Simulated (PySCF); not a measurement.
# A survey of 17O NMR shifts

Fast rotation and ring inversion assumed for equivalent nuclei, one conformer, no solvent, relativity neglected. Geometry: GFN2-xTB; PBE0/pcSseg-1 with gauge-including orbitals; PySCF 2.14.

Shieldings were converted by a linear fit to measured shifts: 17O (scatter 10.7 ppm rms, 12.2 ppm with the 3 outliers that the fit left out vs liquid water, solution or neat liquid). A few per cent of atoms miss by over 2 rms, more outside the fitted compound classes.

Question: Give the 17O shifts of `C[C@@H]1CCOS1(=O)=O`, `COc1ccc(S(C)(=O)=O)s1`, `C1COCO1`, `C/C=C/CS(=O)(=O)O`, `CC[C@H](C)CS(=O)(=O)Cl`.

Answer: 
```csv
compound,environment,δ (ppm)
[CH3:1][C@@H:2]1[CH2:3][CH2:4][O:5][S:6]1(=[O:7])=[O:8],O8: S=O oxygen,179.7
[CH3:1][C@@H:2]1[CH2:3][CH2:4][O:5][S:6]1(=[O:7])=[O:8],O7: S=O oxygen,165.1
[CH3:1][C@@H:2]1[CH2:3][CH2:4][O:5][S:6]1(=[O:7])=[O:8],"O5: oxygen bonded to C, S, in a 5-membered ring",136.8
[CH3:1][O:2][c:3]1[cH:4][cH:5][c:6]([S:7]([CH3:8])(=[O:9])=[O:10])[s:11]1,O9/10: S=O oxygen (×2),161.2
[CH3:1][O:2][c:3]1[cH:4][cH:5][c:6]([S:7]([CH3:8])(=[O:9])=[O:10])[s:11]1,O2: ether oxygen,68.8
C1COCO1,ether oxygen (×2),30.9
[CH3:1]/[CH:2]=[CH:3]/[CH2:4][S:5](=[O:6])(=[O:7])[OH:8],O6/7: S=O oxygen (×2),174.5
[CH3:1]/[CH:2]=[CH:3]/[CH2:4][S:5](=[O:6])(=[O:7])[OH:8],"O8: oxygen bonded to S, H",147.0
[CH3:1][CH2:2][C@H:3]([CH3:4])[CH2:5][S:6](=[O:7])(=[O:8])[Cl:9],O8: S=O oxygen,258.6
[CH3:1][CH2:2][C@H:3]([CH3:4])[CH2:5][S:6](=[O:7])(=[O:8])[Cl:9],O7: S=O oxygen,230.1
```

Question: Match the shifts 554.3, 499.9, 159.7, 7.1 ppm to `CCc1cc(C=O)nn1C`, `[SiH3]O/C=C/N1CCCC1`, `CC(=O)[C@@H]1C[C@@]1([SiH3])CN`, `O=S1(=O)CCCCCC1`.

Answer: 554.3: CCc1cc(C=O)nn1C (aldehyde oxygen); 499.9: CC(=O)[C@@H]1C[C@@]1([SiH3])CN (ketone oxygen); 159.7: O=S1(=O)CCCCCC1 (S=O oxygen); 7.1: [SiH3]O/C=C/N1CCCC1 (oxygen bonded to C, Si).

Run times: 9 timed runs behind this (PBE0/pcSseg-1 NMR shielding; inputs of 11 to 22 atoms) took 6.2 s to 3.3 min of wall time each (median 46 s), on one thread of various Arm Neoverse and Intel Xeon processors (where recorded). Some hosts were shared with other jobs, which can slow a run.
